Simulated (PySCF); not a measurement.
From one molecule to another.

First species: C5H13As.
InChI=1S/C5H13As/c1-5(2,3)6-4/h6H,1-4H3

Second species: C3H6S2.
SMILES: `C(C)(=S)CS`

Levels: CAM-B3LYP/def2-SVPD for dipole moment, HOMO energy, LUMO energy, HOMO–LUMO gap, static isotropic polarisability and electronic spatial extent ⟨r²⟩ about the centre of nuclear charge; TDDFT CAM-B3LYP/def2-SVPD for lowest singlet excitation; TDA CAM-B3LYP/def2-SVPD for lowest triplet excitation (Tamm–Dancoff); ΔSCF CAM-B3LYP/def2-SVPD for vertical ionisation energy; PBE0-D3(BJ)/def2-SVP for rotational constant A and rotational constant C. Geometries: PBE0-D3(BJ)/def2-SVP. Each structure is a single optimised conformer of the isolated species, non-relativistic unless stated. Electronic properties by PySCF.

Dipoles, sizes and rotational constants follow the conformer. The torsions of the flexible species, by atom-mapped SMILES:
- `[CH3:1][AsH:2][C:3]([CH3:4])([CH3:5])[CH3:6]`: C1–As2–C3–C4 -50°
- `[CH3:1][C:2](=[S:3])[CH2:4][SH:5]`: C1–C2–C4–S5 74°, H–S5–C4–C2 62°

Question: Which has the higher dipole moment?

Answer: The second: 1.83 D against 1.08 D, a difference of 0.75 D.

Question: Which has the higher rotational constant C?

Answer: The second: 1.520 GHz against 1.497 GHz, a difference of 0.023 GHz.

Question: Which of the two has the higher T1 energy, and by how much?

Answer: The first: 5.19 eV against 2.05 eV, a difference of 3.14 eV.

Question: Which of the two has the higher ⟨r²⟩, and by how much?

Answer: The first: 976 bohr² against 792 bohr², a difference of 184 bohr².

Question: Which has the higher rotational constant A?

Answer: The second: 5.265 GHz against 3.185 GHz, a difference of 2.080 GHz.

Question: Which has the higher HOMO–LUMO gap?

Answer: The first: 9.01 eV against 6.68 eV, a difference of 2.33 eV.

Question: Which of the two has the higher LUMO energy, and by how much?

Answer: The first: 1.10 eV against -1.23 eV, a difference of 2.33 eV.

Question: Which has the higher static isotropic polarisability?

Answer: The first: 95.1 au against 80.7 au, a difference of 14.4 au.

On the first: The ΔSCF ionisation energy exceeds −ε(HOMO) by 0.77 eV with CAM-B3LYP. The calculation is non-relativistic and has no spin–orbit coupling, an omission that weighs most on arsenic.

On the second: S1 lies 4.18 eV below the HOMO–LUMO gap; its leading configuration is HOMO→LUMO, weight 0.97. The vertical singlet–triplet gap S1 − T1 is 0.45 eV (TDDFT singlet less Tamm–Dancoff triplet; S1: HOMO→LUMO, weight 0.97; T1: HOMO→LUMO, weight 0.96).

Wall-clock times with 11 to 19 atoms in the input: PBE0-D3(BJ)/def2-SVP geometry optimisation (2 runs), 17 s to 1.8 min each; TDDFT CAM-B3LYP/def2-SVPD (2 runs), 2 to 2.1 min each. They ran on one thread (processor not recorded). Each time covers all that its run computed.
